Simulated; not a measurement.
`CSCB(N)F` + `[AlH2][CH2]Cl` → `NB(F)Cl` + `CSC[CH2][AlH2]`  (redistribution)

Gas-phase electronic energies from the program, PBE0-D4/def2-TZVP geometries. CBS: MP2 limit from def2 TZ/QZ plus the TZ coupled-cluster correction, frozen cores. Each species was taken in one conformer, which may not be the lowest. Close contacts that the SMILES don't draw, and that count in the energies: Al···S 2.49 Å in `CSC[CH2][AlH2]`.

`CSCB(N)F`:

Z-matrix (Å, degrees):
```
C
S 1 1.795
H 1 1.091 2 111.0
H 1 1.092 2 111.1 3 -122.4
H 1 1.091 2 107.2 3 118.7
C 2 1.798 1 100.7 3 61.3
B 6 1.578 2 112.3 1 166.5
H 6 1.097 2 109.1 1 47.4
H 6 1.094 2 110.7 1 -70.1
N 7 1.390 6 123.8 2 -21.2
F 7 1.344 6 117.7 2 160.3
H 10 1.005 7 122.8 6 -178.9
H 10 1.005 7 121.9 6 0.6
```

`[AlH2][CH2]Cl`:

```xyz
7

Al    0.722   -0.447    0.733
C    -0.434    0.414   -0.609
Cl   -2.132   -0.141   -0.479
H     0.123   -1.466    1.781
H     2.266   -0.070    0.710
H    -0.103    0.206   -1.630
H    -0.442    1.503   -0.507
```

`NB(F)Cl`:

```xyz
6

N     0.308   -0.690   -0.201
B    -0.215    0.569    0.058
F    -0.201    1.513   -0.875
Cl   -0.916    0.960    1.631
H     0.314   -1.426    0.480
H     0.710   -0.926   -1.092
```

`CSC[CH2][AlH2]`:

Z-matrix (Å, degrees):
```
C
S 1 1.797
H 1 1.090 2 107.1
H 1 1.090 2 109.9 3 -118.4
H 1 1.090 2 110.2 3 119.1
C 2 1.836 1 103.9 3 -174.2
Al 2 2.493 1 109.6 3 -96.9
C 6 1.527 2 104.4 1 135.5
H 6 1.093 2 109.1 1 -99.0
H 6 1.092 2 106.1 1 18.0
H 7 1.604 2 99.3 1 -8.7
H 7 1.593 2 112.9 1 119.3
H 8 1.094 6 110.4 2 80.9
H 8 1.092 6 111.1 2 -159.9
```

```
         species  MP2/def2-QZVPP energy (Eh)
      `CSCB(N)F`                  -657.34777
 `[AlH2][CH2]Cl`                  -742.13502
       `NB(F)Cl`                  -640.32122
`CSC[CH2][AlH2]`                  -759.21900
```

Q: Work out ΔE.

A: ΔE = (-640.32122) + (-759.21900) − (-657.34777) − (-742.13502) = -0.05743 Eh = -36.0 kcal/mol. CCSD(T)/CBS gives -34.0 kcal/mol.

Largest T1 diagnostic among the species: 0.011.

The D4 term adds −1.9 kcal/mol with B3LYP and −1.0 kcal/mol with PBE0; it sums over pairs of atoms, weighted by their polarisabilities, and B3LYP, whose exchange is more repulsive, gets the larger term. From PBE to PBE0 (25 % exact exchange), in def2-TZVPP and without D4, ΔE moves by −0.7 kcal/mol. In def2-TZVPP, CCSD(T) changes the Hartree–Fock value by −4.5 kcal/mol (the triples alone add −0.9 kcal/mol) and MP2 changes it by −6.3 kcal/mol.

B3LYP here is the variant with VWN-RPA as its local correlation; programs differ in this.

Wall times of runs on species here (6 to 14 atoms): PBE0-D4/def2-TZVPP single point (4 runs), 2.3 to 4.1 s each on 2 to 4 threads, plus one NVIDIA H100 GPU for one of the runs; MP2/def2-QZVPP single point (4 runs), 3.4 to 37 s each on 2 to 4 threads, plus one NVIDIA H100 GPU for one of the runs; PBE0-D4/def2-TZVP relaxation (4 runs), 14 to 37 s each on 2 to 4 threads, plus one NVIDIA H100 GPU for one of the runs; CCSD(T)/def2-TZVPP single point (4 runs), 4.2 s to 15 min each on 2 to 4 threads, plus one NVIDIA H100 GPU for one of the runs; PBE0-D4/def2-TZVP vibrational analysis (2 runs), 61 to 89 s each on 2 threads. They ran on various AMD EPYC and Arm Neoverse processors (where recorded). Some hosts and some GPUs were shared, and the program was a development build.
